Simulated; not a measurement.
The numbers below are computed, except where a source is named.
Correlation energies from several functionals, in hartree. Species: Po+ [Hg] 6p3; Zr4+ [Kr]. Code: a radial shooting solver on a logarithmic mesh with Libxc functionals. Model: non-relativistic Kohn-Sham, exchange-only B88, spin-polarised, spherical densities, point nucleus. Every spin shell is full or empty, so the densities are truly spherical. Functionals are evaluated on that one density, not self-consistently.

functional,Po+,Zr4+
PW92,-8.6961,-3.4736
PZ,-8.7024,-3.4719
Wigner,-4.4272,-1.9383
Chachiyo,-8.6016,-3.4271
PBE,-5.1281,-1.8540
PBEsol,-5.7378,-2.1165
LYP,-4.5036,-1.8257
P86,-5.7625,-2.1132
AM05,-8.2036,-3.2172
OP (B88),-4.4133,-1.7759
TPSS,-5.1237,-1.8574
revTPSS,-5.1664,-1.8814
SCAN,-5.1575,-1.8427
r2SCAN,-5.1758,-1.8592

Of two timed runs behind this, the shorter took 0.15 s of wall time and the longer 0.26 s, on one thread (processor not recorded).
